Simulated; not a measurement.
Gas-phase electronic energies from the program, PBE0-D4/def2-TZVP geometries. CBS: MP2 limit from def2 TZ/QZ plus the TZ coupled-cluster correction, frozen cores. Functionals use def2-TZVPP. B3LYP here is the variant with VWN-RPA as its local correlation; programs differ in this. One conformer a species, not always the lowest.

Consider the isomerisation: `N[SiH]1NCN1` → `N/C=N/[SiH2]N`.

CCSD(T)/CBS gives +0.33 eV.

(1) Another level gave +0.11 eV. Which?
A. HF/def2-TZVPP
B. CCSD/def2-TZVPP
C. B3LYP/def2-TZVPP
D. PBE-D4/def2-TZVPP

Largest T1 diagnostic among the species: 0.013.

Answers

(1) A. HF/def2-TZVPP 0.11, B3LYP 0.06, CCSD/def2-TZVPP 0.32, PBE-D4 0.16 eV.

The D4 term adds +0.05 eV with B3LYP and +0.02 eV with PBE0; it sums over pairs of atoms, weighted by their polarisabilities, and B3LYP, whose exchange is more repulsive, gets the larger term. In def2-TZVPP, CCSD(T) changes the Hartree–Fock value by +0.18 eV (the triples alone add −0.03 eV) and MP2 changes it by +0.23 eV. From PBE to PBE0 (25 % exact exchange), in def2-TZVPP and without D4, ΔE moves by +0.15 eV.

CCSD(T)/CBS has its own doubt, a few kJ/mol and more with outer-core shells, so smaller differences from it don't rank the levels.

Wall-clock times of runs on species here (12 atoms): PBE-D4/def2-TZVPP single point (2 runs), 2.5 to 3.1 s each; PBE0-D4/def2-TZVPP single point (2 runs), 3 to 3.5 s each; PBE0-D4/def2-TZVP relaxation (2 runs), 33 to 35 s each; CCSD(T)/def2-TZVPP single point (2 runs), 3 to 3.6 min each. They ran on 4 threads of Arm Neoverse V1. The hosts were shared with other jobs. The program was a development build.
